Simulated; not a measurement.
Species: Sm43+. Configuration: [Ar] 4p1 (not the ground configuration).

All-electron calculation, scalar-relativistic Kohn-Sham, PBEsol, spin-polarised, spherical densities, point nucleus; open shells are filled with parallel spins first (spin-orbit coupling, left out, can overturn this in heavy ions). Program: a radial shooting solver on a logarithmic mesh with Libxc functionals.

Energy parts (Ry):
| part | energy |
|---|---|
| total | -17572.2619 |
| kinetic | 18990.4047 |
| electron-nucleus | -38757.0045 |
| Hartree | 2474.8957 |
| exchange-correlation | -280.5578 |

Orbitals (lengths in bohr, moments of r in powers of bohr; <r^-3> diverges for s and p1/2; r(max) is where P^2 peaks):
| orbital | occ. | eigenvalue (Ry) | <1/r> | r(max) | <r^-3> | <r^2> |
|---|---|---|---|---|---|---|
| 1s up | 1 | -3623.294 | 68.80 | 0.01449 | - | 0.0007051 |
| 1s down | 1 | -3623.217 | 68.80 | 0.01449 | - | 0.0007051 |
| 2s up | 1 | -749.5959 | 16.08 | 0.08185 | - | 0.01089 |
| 2s down | 1 | -749.5379 | 16.08 | 0.08185 | - | 0.01089 |
| 2p up | 3 | -690.4675 | 15.06 | 0.06607 | 10330 | 0.008707 |
| 2p down | 3 | -690.3916 | 15.06 | 0.06608 | 10330 | 0.008706 |
| 3s up | 1 | -283.3635 | 6.392 | 0.2226 | - | 0.06352 |
| 3s down | 1 | -283.2332 | 6.394 | 0.2226 | - | 0.06345 |
| 3p up | 3 | -265.1963 | 6.074 | 0.2157 | 2607 | 0.06138 |
| 3p down | 3 | -265.0550 | 6.076 | 0.2157 | 2608 | 0.06131 |
| 3d up | 0 | -245.1946 | 5.798 | 0.1718 | 370.7 | 0.04800 |
| 3d down | 0 | -245.0655 | 5.800 | 0.1718 | 370.9 | 0.04795 |
| 4s up | 0 | -146.0370 | 3.316 | 0.4510 | - | 0.2272 |
| 4s down | 0 | -145.3855 | 3.320 | 0.4505 | - | 0.2267 |
| 4p up | 1 | -138.6863 | 3.182 | 0.4532 | 971.4 | 0.2305 |
| 4p down | 0 | -138.0345 | 3.187 | 0.4527 | 974.8 | 0.2300 |

The highest occupied level is 4p up at -1886.9 eV. The configuration is held as typed, so some empty levels lie below it. The density falls to 0.001 e/bohr^3 at r = 0.99 bohr.

Run time: the run behind this took 0.22 s of wall time on one thread (processor not recorded).
